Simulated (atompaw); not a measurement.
lawrencium PAW (atompaw): all-electron and pseudo phase curves

lawrencium (Lr), PAW, made with atompaw 4.2.0.5 (PBE, scalar-relativistic). Core [Rn], reference 5f14 6d0 7s0 7p0 (charge +3). Waves: 7s (bound, empty): rc 3.00 bohr; 7s channel at 0.5 Ry: rc 2.75 bohr; 7p (bound, empty): rc 3.00 bohr; 7p channel at -0.95 Ry: rc 3.00 bohr; 6d (bound, empty): rc 2.10 bohr; 6d channel at 2.85 Ry: rc 2.10 bohr; 5f (bound): rc 1.65 bohr; 5f channel at -2.35 Ry: rc 1.65 bohr. Local part: bessel scheme, radius 2.35 bohr. Core correction: smooth core density matched at 2.10 bohr. Augmentation charge: besselshape compensation charge, radius 2.70 bohr; PAW radius 3.00 bohr; waves and projectors: custom polynom vanderbiltortho.

The phase is arctan(r·u′/u) with u = r·R(r), unwrapped; energies in Ry, scanned from -5 to 5 Ry. A pole is an energy at which the radial function vanishes at the test radius. The pseudo phase is shifted by a multiple of π to meet the all-electron one at the reference energy, and phase errors are pseudo minus all-electron; the curves can meet again beyond the range given. Levels narrower than the energy grid can be missing from the lists of poles. n/a: not evaluated, since a narrow level or a reset projector energy made the automatic matching unsafe.

| channel | radius (bohr) | reference energy (Ry) | poles, all-electron | poles, pseudo | unbroken range about the reference energy with phases within 0.05 rad | phase error 1 Ry above the reference energy (rad) |
| --- | --- | --- | --- | --- | --- | --- |
| s | 3.02 | -1.88 | -0.41 | -0.41 | n/a | n/a |
| p | 3.02 | -1.29 | -4.00, 1.49 | -3.54, 1.54 | -3.4 to 3.8 | +0.000 |
| d | 3.02 | -1.74 | -1.20, 4.19 | -1.20, 4.19 | the whole range | -0.000 |
| f | 3.02 | -2.76 | -2.73, 1.73 | -2.73, 1.87 | below 3.0 | +0.000 |

Note: ghost state, extra bound levels that the all-electron valence spectrum of the same l lacks: p at -48.9 eV. A true bound ghost makes a file unfit for plane-wave use.

Phases in the d channel:

```json
{"E (Ry)": "-5.00", "all-electron": "1.386", "pseudo": "1.386"}
{"E (Ry)": "-4.76", "all-electron": "1.378", "pseudo": "1.378"}
{"E (Ry)": "-4.52", "all-electron": "1.369", "pseudo": "1.369"}
{"E (Ry)": "-4.28", "all-electron": "1.359", "pseudo": "1.359"}
{"E (Ry)": "-4.04", "all-electron": "1.347", "pseudo": "1.347"}
{"E (Ry)": "-3.80", "all-electron": "1.332", "pseudo": "1.332"}
{"E (Ry)": "-3.56", "all-electron": "1.315", "pseudo": "1.315"}
{"E (Ry)": "-3.32", "all-electron": "1.291", "pseudo": "1.291"}
{"E (Ry)": "-3.08", "all-electron": "1.260", "pseudo": "1.260"}
{"E (Ry)": "-2.84", "all-electron": "1.215", "pseudo": "1.215"}
{"E (Ry)": "-2.60", "all-electron": "1.142", "pseudo": "1.142"}
{"E (Ry)": "-2.36", "all-electron": "1.001", "pseudo": "1.001"}
{"E (Ry)": "-2.12", "all-electron": "0.618", "pseudo": "0.618"}
{"E (Ry)": "-1.88", "all-electron": "-0.523", "pseudo": "-0.523"}
{"E (Ry)": "-1.64", "all-electron": "-1.250", "pseudo": "-1.250"}
{"E (Ry)": "-1.40", "all-electron": "-1.476", "pseudo": "-1.476"}
{"E (Ry)": "-1.16", "all-electron": "-1.584", "pseudo": "-1.584"}
{"E (Ry)": "-0.92", "all-electron": "-1.652", "pseudo": "-1.652"}
{"E (Ry)": "-0.68", "all-electron": "-1.706", "pseudo": "-1.706"}
{"E (Ry)": "-0.44", "all-electron": "-1.756", "pseudo": "-1.756"}
{"E (Ry)": "-0.20", "all-electron": "-1.810", "pseudo": "-1.810"}
{"E (Ry)": "0.04", "all-electron": "-1.874", "pseudo": "-1.874"}
{"E (Ry)": "0.28", "all-electron": "-1.961", "pseudo": "-1.961"}
{"E (Ry)": "0.52", "all-electron": "-2.095", "pseudo": "-2.095"}
{"E (Ry)": "0.76", "all-electron": "-2.331", "pseudo": "-2.331"}
{"E (Ry)": "1.00", "all-electron": "-2.790", "pseudo": "-2.791"}
{"E (Ry)": "1.24", "all-electron": "-3.478", "pseudo": "-3.479"}
{"E (Ry)": "1.48", "all-electron": "-3.985", "pseudo": "-3.985"}
{"E (Ry)": "1.72", "all-electron": "-4.244", "pseudo": "-4.244"}
{"E (Ry)": "1.96", "all-electron": "-4.385", "pseudo": "-4.385"}
{"E (Ry)": "2.20", "all-electron": "-4.472", "pseudo": "-4.472"}
{"E (Ry)": "2.44", "all-electron": "-4.531", "pseudo": "-4.531"}
{"E (Ry)": "2.68", "all-electron": "-4.574", "pseudo": "-4.574"}
{"E (Ry)": "2.92", "all-electron": "-4.607", "pseudo": "-4.607"}
{"E (Ry)": "3.16", "all-electron": "-4.634", "pseudo": "-4.634"}
{"E (Ry)": "3.40", "all-electron": "-4.656", "pseudo": "-4.656"}
{"E (Ry)": "3.64", "all-electron": "-4.675", "pseudo": "-4.675"}
{"E (Ry)": "3.88", "all-electron": "-4.692", "pseudo": "-4.692"}
{"E (Ry)": "4.12", "all-electron": "-4.708", "pseudo": "-4.708"}
{"E (Ry)": "4.36", "all-electron": "-4.722", "pseudo": "-4.722"}
{"E (Ry)": "4.60", "all-electron": "-4.736", "pseudo": "-4.736"}
{"E (Ry)": "4.84", "all-electron": "-4.750", "pseudo": "-4.750"}
```

Timing: the atompaw run behind this took 15 s (wall time) on one thread (processor not recorded).
